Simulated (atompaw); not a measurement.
Am PAW (atompaw): all-electron and pseudo phase curves

| Quantity | Value |
| --- | --- |
| Element | Am (Z = 95) |
| Generator | atompaw 4.2.0.5 |
| Type | PAW |
| Functional | PBE |
| Relativity | scalar-relativistic |
| Frozen core | [Xe] 4f14 5d10 |
| Valence charge | 17 |
| Reference configuration | 5f7 6s2 6p6 6d0 7s0.5 7p0 (charge +1.5) |
| Partial waves | 6s (bound): rc 2.25 bohr; 7s (bound): rc 3.00 bohr; 6p (bound): rc 2.75 bohr; 7p (bound, empty): rc 2.35 bohr; 6d (bound, empty): rc 3.00 bohr; 6d channel at 0.9 Ry: rc 3.00 bohr; 5f (bound): rc 3.00 bohr; 5f channel at 2.15 Ry: rc 0.95 bohr |
| Local potential | troulliermartins scheme with l = 4 at 0 Ry, radius 2.80 bohr |
| Core correction | smooth core density matched at 1.85 bohr |
| Augmentation charge | besselshape compensation charge, radius 2.70 bohr; PAW radius 3.00 bohr; waves and projectors: custom rrkj gramschmidtortho |

The phase is arctan(r·u′/u) with u = r·R(r), unwrapped; energies in Ry, scanned from -6 to 5 Ry. A pole is an energy at which the radial function vanishes at the test radius. The pseudo phase is shifted by a multiple of π to meet the all-electron one at the reference energy, and phase errors are pseudo minus all-electron; the curves can meet again beyond the range given. Levels narrower than the energy grid can be missing from the lists of poles.

```json
{"channel": "s", "radius (bohr)": "3.01", "reference energy (Ry)": "-0.87", "poles, all-electron": "-4.42, 1.59", "poles, pseudo": "-4.42, 1.04, 3.99", "unbroken range about the reference energy with phases within 0.05 rad": "below 0.8", "phase error 1 Ry above the reference energy (rad)": "-0.025"}
{"channel": "p", "radius (bohr)": "3.01", "reference energy (Ry)": "-0.55", "poles, all-electron": "-2.21, 3.42", "poles, pseudo": "-2.21, 2.87", "unbroken range about the reference energy with phases within 0.05 rad": "below 3.0", "phase error 1 Ry above the reference energy (rad)": "-0.021"}
{"channel": "d", "radius (bohr)": "3.01", "reference energy (Ry)": "-0.72", "poles, all-electron": "0.21", "poles, pseudo": "0.21", "unbroken range about the reference energy with phases within 0.05 rad": "below 2.4", "phase error 1 Ry above the reference energy (rad)": "+0.000"}
{"channel": "f", "radius (bohr)": "3.01", "reference energy (Ry)": "-0.91", "poles, all-electron": "-0.82, 3.22", "poles, pseudo": "-0.82, 3.25", "unbroken range about the reference energy with phases within 0.05 rad": "the whole range", "phase error 1 Ry above the reference energy (rad)": "+0.012"}
```

Phases in the s channel:

```json
{"E (Ry)": "-6.00", "all-electron": "1.407", "pseudo": "1.406"}
{"E (Ry)": "-5.76", "all-electron": "1.401", "pseudo": "1.400"}
{"E (Ry)": "-5.52", "all-electron": "1.394", "pseudo": "1.393"}
{"E (Ry)": "-5.28", "all-electron": "1.385", "pseudo": "1.383"}
{"E (Ry)": "-5.04", "all-electron": "1.371", "pseudo": "1.369"}
{"E (Ry)": "-4.80", "all-electron": "1.345", "pseudo": "1.342"}
{"E (Ry)": "-4.56", "all-electron": "1.158", "pseudo": "1.153"}
{"E (Ry)": "-4.32", "all-electron": "-1.685", "pseudo": "-1.686"}
{"E (Ry)": "-4.08", "all-electron": "-1.738", "pseudo": "-1.740"}
{"E (Ry)": "-3.84", "all-electron": "-1.760", "pseudo": "-1.762"}
{"E (Ry)": "-3.60", "all-electron": "-1.777", "pseudo": "-1.779"}
{"E (Ry)": "-3.36", "all-electron": "-1.793", "pseudo": "-1.795"}
{"E (Ry)": "-3.12", "all-electron": "-1.810", "pseudo": "-1.813"}
{"E (Ry)": "-2.88", "all-electron": "-1.829", "pseudo": "-1.832"}
{"E (Ry)": "-2.64", "all-electron": "-1.852", "pseudo": "-1.856"}
{"E (Ry)": "-2.40", "all-electron": "-1.880", "pseudo": "-1.884"}
{"E (Ry)": "-2.16", "all-electron": "-1.917", "pseudo": "-1.921"}
{"E (Ry)": "-1.92", "all-electron": "-1.966", "pseudo": "-1.970"}
{"E (Ry)": "-1.68", "all-electron": "-2.035", "pseudo": "-2.039"}
{"E (Ry)": "-1.44", "all-electron": "-2.141", "pseudo": "-2.145"}
{"E (Ry)": "-1.20", "all-electron": "-2.321", "pseudo": "-2.324"}
{"E (Ry)": "-0.96", "all-electron": "-2.655", "pseudo": "-2.656"}
{"E (Ry)": "-0.72", "all-electron": "-3.235", "pseudo": "-3.237"}
{"E (Ry)": "-0.48", "all-electron": "-3.828", "pseudo": "-3.839"}
{"E (Ry)": "-0.24", "all-electron": "-4.177", "pseudo": "-4.195"}
{"E (Ry)": "0.00", "all-electron": "-4.365", "pseudo": "-4.388"}
{"E (Ry)": "0.24", "all-electron": "-4.476", "pseudo": "-4.504"}
{"E (Ry)": "0.48", "all-electron": "-4.549", "pseudo": "-4.583"}
{"E (Ry)": "0.72", "all-electron": "-4.601", "pseudo": "-4.644"}
{"E (Ry)": "0.96", "all-electron": "-4.640", "pseudo": "-4.695"}
{"E (Ry)": "1.20", "all-electron": "-4.671", "pseudo": "-4.746"}
{"E (Ry)": "1.44", "all-electron": "-4.698", "pseudo": "-4.805"}
{"E (Ry)": "1.68", "all-electron": "-4.721", "pseudo": "-4.891"}
{"E (Ry)": "1.92", "all-electron": "-4.742", "pseudo": "-5.076"}
{"E (Ry)": "2.16", "all-electron": "-4.762", "pseudo": "-5.869"}
{"E (Ry)": "2.40", "all-electron": "-4.781", "pseudo": "-7.291"}
{"E (Ry)": "2.64", "all-electron": "-4.801", "pseudo": "-7.594"}
{"E (Ry)": "2.88", "all-electron": "-4.822", "pseudo": "-7.699"}
{"E (Ry)": "3.12", "all-electron": "-4.845", "pseudo": "-7.756"}
{"E (Ry)": "3.36", "all-electron": "-4.871", "pseudo": "-7.792"}
{"E (Ry)": "3.60", "all-electron": "-4.902", "pseudo": "-7.820"}
{"E (Ry)": "3.84", "all-electron": "-4.941", "pseudo": "-7.842"}
{"E (Ry)": "4.08", "all-electron": "-4.994", "pseudo": "-7.861"}
{"E (Ry)": "4.32", "all-electron": "-5.069", "pseudo": "-7.879"}
{"E (Ry)": "4.56", "all-electron": "-5.187", "pseudo": "-7.896"}
{"E (Ry)": "4.80", "all-electron": "-5.398", "pseudo": "-7.912"}
```

The atompaw run behind this took 13 s of wall time on one thread (processor not recorded).
